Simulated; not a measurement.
Reactions of CH₈ClNSi₂ (`CN[SiH]([SiH3])Cl`).

Calculated with an electronic-structure code (gas phase, PBE0-D4/def2-TZVP geometries, no zero-point term in ΔE). CCSD(T)/CBS is the MP2 limit (def2-TZVPP, def2-QZVPP) plus CCSD(T) − MP2 in def2-TZVPP, frozen cores. This one scheme is used for every species. DFT in def2-TZVPP. B3LYP here is the variant with VWN-RPA as its local correlation; programs differ in this. Triplets are unrestricted, without spin–orbit coupling. def2 core potentials past Kr. For Ge, Sb outer-core shells are correlated without core-valence functions, which leaves a few kJ/mol of doubt a bond. Scalar relativity is left out up to krypton. One conformer a species, not always the lowest.

```
                                                                                       reaction  CCSD(T)/CBS(def2) (kJ/mol)
                                   `CN[SiH]([SiH3])Cl` + `CNCF` → `CN([SiH3])CF` + `CN[SiH2]Cl`                           ?
                                                  `CN[SiH]([SiH3])Cl` → `CN[SiH2]Cl` + `[SiH2]`                         233
                                   `CN[SiH]([SiH3])Cl` → `[CH2]` (triplet) + `N[SiH]([SiH3])Cl`                         397
                                              `CN[SiH]([SiH3])Cl` + H₂ → `CN[SiH2][SiH3]` + HCl                          99
                          `CN[SiH]([SiH3])Cl` + `[OH][SbH2]` → `[SiH3][O][SbH2]` + `CN[SiH2]Cl`                           ?
                                                       `CN[SiH]([SiH3])Cl` → `C[SiH2]N[SiH2]Cl`                        -143
                                                       `CN[SiH]([SiH3])Cl` → `N[SiH2]C[SiH2]Cl`                         -79
`CN[SiH]([SiH3])Cl` + `[NH2][GeH]([OH])[CH2]Cl` → `CN[SiH](N)[SiH3]` + `[OH][GeH]([Cl])[CH2]Cl`                          -4
                                              `CN[SiH]([SiH3])Cl` + H₂S → `CN[SiH](S)Cl` + SiH₄                           ?
```

Task: Fill in the missing values. (An estimate is asked.)

Result: Computed: `CN[SiH]([SiH3])Cl` + `CNCF` → `CN([SiH3])CF` + `CN[SiH2]Cl`: -43.3 kJ/mol; `CN[SiH]([SiH3])Cl` + `[OH][SbH2]` → `[SiH3][O][SbH2]` + `CN[SiH2]Cl`: -101.6 kJ/mol; `CN[SiH]([SiH3])Cl` + H₂S → `CN[SiH](S)Cl` + SiH₄: -70.0 kJ/mol.

Largest T1 diagnostic: 0.014, for `[OH][SbH2]`.

Wall times of runs on species here (2 to 15 atoms): PBE0-D4/def2-TZVPP single point (20 runs), 0.05 to 7 s each on 2 to 4 threads, plus one NVIDIA H100 GPU for one of the runs; PBE0-D4/def2-TZVP relaxation (20 runs), 0.15 to 77 s each on 2 to 4 threads, plus one NVIDIA H100 GPU for 2 of the runs; MP2/def2-QZVPP single point (14 runs), 4.6 to 45 s each on 2 to 4 threads, plus one NVIDIA H100 GPU for 2 of the runs; PBE0-D4/def2-TZVP vibrational analysis (14 runs), 0.15 s to 6.6 min each on 2 to 4 threads. They ran on various AMD EPYC, Arm Neoverse and Intel Xeon processors (where recorded). Some hosts and some GPUs were shared with other jobs. The program was a development build.
